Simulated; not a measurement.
Cost and result up the ladder for ZnEt2 (C₄H₁₀Zn) (15 atoms). Charge 0, multiplicity 1. Geometry: PBE-D4/def2-SVP.

```xyz
15

C     1.160   -0.420   -1.526
C     0.578   -0.090   -2.909
C    -1.160    0.430    1.528
C    -0.579    0.082    2.907
Zn   -0.001    0.006   -0.001
H     1.415   -1.502   -1.464
H     2.124    0.116   -1.377
H     1.276   -0.351   -3.736
H    -0.367   -0.638   -3.109
H     0.348    0.991   -3.020
H    -2.129   -0.097    1.375
H    -1.406    1.514    1.477
H    -1.274    0.341    3.737
H    -0.357   -1.002    3.008
H     0.371    0.621    3.110
```

The program on 4 threads of AMD EPYC 7B13 on a shared host. Times are rough, and most runs start from the orbitals of an earlier one. ωB97X-V/def2-TZVP serves as the yardstick here, not as an exact answer. Differences are given only for rows in sets of like size (and for xTB, whose basis is part of the method), since another set adds its own error. Binding counts from free atoms at the same level (C triplet, Zn singlet, H doublet; other spins of the atoms weren't run), without zero-point energy or a counterpoise term.

LC-ωPBE has ω = 0.4 bohr⁻¹. Correlated methods freeze 13 core orbitals. The rows differ in basis, and correlated rows in double-zeta sets carry the largest basis error. Another isomer (singlet) lies 0.23 eV lower at PBE0-D4/def2-TZVP; other spin states weren't run for this one.

Correlated methods converge slowly with the basis, most of all in double-zeta sets.

| level | functions | binding energy per atom (eV) | difference from ωB97X-V/def2-TZVP (eV) |
| --- | --- | --- | --- |
| revPBE-D4/def2-TZVP | 232 | 3.69 | -0.03 |
| MP2/def2-TZVP | 232 | 3.62 | -0.10 |
| CCSD(T)/def2-SVP | 137 | 3.58 | – |
| PBE-D4/def2-TZVP (with forces) | 232 | 3.77 | 0.05 |
| PBE0-D4/def2-SVP | 137 | 3.79 | – |
| r2SCAN-D4/def2-TZVP | 232 | 3.73 | 0.01 |
| PBE0-D4/def2-TZVP | 232 | 3.73 | 0.01 |
| LC-ωPBE/def2-TZVP | 232 | 3.73 | 0.01 |
| ωB97X-V/def2-TZVP | 232 | 3.72 | 0.00 |
| PBE-D4/def2-SVP | 137 | 3.82 | – |

Question: Estimate how long each takes.

Answer: PBE-D4/def2-SVP 1.1 s; PBE0-D4/def2-SVP 1.7 s; revPBE-D4/def2-TZVP 2 s; PBE-D4/def2-TZVP (with forces) 2.4 s; LC-ωPBE/def2-TZVP 2.8 s; MP2/def2-TZVP 3.1 s; PBE0-D4/def2-TZVP 3.3 s; r2SCAN-D4/def2-TZVP 3.7 s; ωB97X-V/def2-TZVP 7.5 s; CCSD(T)/def2-SVP 15 s. On shared hardware such times vary by a factor of up to 3.
